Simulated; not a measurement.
Fm IX, configuration [Rn] 5f6.

All-electron calculation, non-relativistic Kohn-Sham, PBE, spin-polarised, spherical densities, point nucleus; open shells are filled with parallel spins first (spin-orbit coupling, left out, can overturn this in heavy ions); relativity is left out, which matters for an element this heavy. Program: a radial shooting solver on a logarithmic mesh with Libxc functionals.

Energy parts (hartree):
| part | energy |
|---|---|
| total | -31269.3896 |
| kinetic | 31263.8927 |
| electron-nucleus | -73744.2119 |
| Hartree | 11705.0544 |
| exchange-correlation | -494.1249 |

Orbitals (lengths in bohr, moments of r in powers of bohr; r(max) is where P^2 peaks; r(90%) holds 90 % of the orbital's charge):
orbital  occ.  eigenvalue (hartree)   r(max)  r(90%)       <r^4>      <r>
1s up       1             -4394.882  0.01004  0.0268   2.341e-07  0.01511
1s down     1             -4394.882  0.01004  0.0268   2.341e-07  0.01511
2s up       1             -779.4085  0.05418  0.0965  0.00003614  0.06305
2s down     1             -779.4038  0.05418  0.0965  0.00003613  0.06305
2p up       3             -756.3806  0.04189  0.0856  0.00002229  0.05312
2p down     3             -756.3779  0.04189  0.0856  0.00002229  0.05312
3s up       1             -205.5922   0.1457   0.227    0.001131   0.1560
3s down     1             -205.5346   0.1457   0.227    0.001131   0.1560
3p up       3             -194.1212   0.1362   0.219   0.0009728   0.1476
3p down     3             -194.0681   0.1362   0.219   0.0009727   0.1476
3d up       5             -172.6840   0.1058   0.196   0.0006097   0.1274
3d down     5             -172.6447   0.1058   0.196   0.0006095   0.1274
4s up       1             -57.75982   0.3142   0.465     0.02053   0.3277
4s down     1             -57.73835   0.3142   0.465     0.02049   0.3277
4p up       3             -52.30524   0.3101   0.467     0.02072   0.3257
4p down     3             -52.28228   0.3101   0.467     0.02068   0.3257
4d up       5             -42.09433   0.2964   0.469     0.02056   0.3189
4d down     5             -42.06678   0.2964   0.468     0.02050   0.3188
4f up       7             -27.83400   0.2471   0.458     0.01853   0.3000
4f down     7             -27.79021   0.2473   0.458     0.01846   0.2999
5s up       1             -16.50946   0.6299   0.920      0.3178   0.6558
5s down     1             -16.33359   0.6288   0.918      0.3162   0.6547
5p up       3             -14.25941   0.6440   0.956      0.3678   0.6765
5p down     3             -14.07951   0.6428   0.955      0.3665   0.6754
5d up       5             -10.23696   0.6766    1.05      0.5219   0.7281
5d down     5             -10.05148   0.6750    1.05      0.5234   0.7275
5f up       6              -5.31481   0.7572    1.31       1.252   0.8737
5f down     0              -5.13599   0.7560    1.33       1.313   0.8801
6s up       1              -5.50993    1.264    1.85       5.165    1.326
6s down     1              -5.42072    1.274    1.86       5.370    1.339
6p up       3              -4.73679    1.340    1.98       6.828    1.417
6p down     3              -4.66339    1.352    2.00       7.116    1.433

The highest occupied level is 6p down at -126.90 eV. The configuration is held as typed, so some empty levels lie below it. Spin moment in Bohr magnetons: 6. The spin density at the nucleus is -0.506 e/bohr^3 (1s 0.006, 2s -0.684, 3s -1.384, 4s -0.269, 5s -4.026, 6s 5.851). Virial ratio -V/T = 2.00018.

The run behind this took 0.23 s of wall time on one thread (processor not recorded).
